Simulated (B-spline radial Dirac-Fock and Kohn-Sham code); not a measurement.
Method: Dirac-Fock energy differences between relaxed states, corrected for Breit and QED terms. Computed with a radial finite-basis atomic code. The model has no electron correlation.

**Question.** An atom or ion in its tabulated ground configuration has these computed binding energies (the last is its least bound level). Which is it?

```
level  binding energy (eV)
    K              97229.3
   L1              22697.7
   L2              22095.7
   L3              19729.8
   M1               9270.8
```

**Answer.** Bi⁷¹⁺: Z = 83 with 12 electrons, [Ne] 3s2. The hydrogen-like estimate √(E/Ry) = 84.5 for the K level lies 1.5 above Z (screening lowers it, relativity raises it); the outermost level, at 9270.8 eV, points to the charge.

**Question.** Identify the element and charge state from the binding energies below (tabulated ground configuration; the least bound level is included).

```csv
level,binding energy (eV)
K,97879.5
L1,21573.0
L2,20916.2
M1,8261.7
M2,7987.5
M3,7360.2
"M4,5",6939.2
```

**Answer.** Po⁶³⁺: Z = 84 with 21 electrons, [Ar] 3d3. The hydrogen-like estimate √(E/Ry) = 84.8 for the K level lies 0.8 above Z (screening lowers it, relativity raises it); the outermost level, at 6939.2 eV, points to the charge.

**Question.** Identify the element and charge state from the binding energies below (tabulated ground configuration; the least bound level is included).

```csv
level,binding energy (eV)
K,34563.5
M3,943.3
M4,689.2
N4,68.49
O1,26.43
O2,12.54
O3,11.23
```

**Answer.** Xe: Z = 54 with 54 electrons, [Kr] 4d10 5s2 5p6. The hydrogen-like estimate √(E/Ry) = 50.4 for the K level lies 3.6 below Z (screening lowers it, relativity raises it); the outermost level, at 11.23 eV, points to the charge.
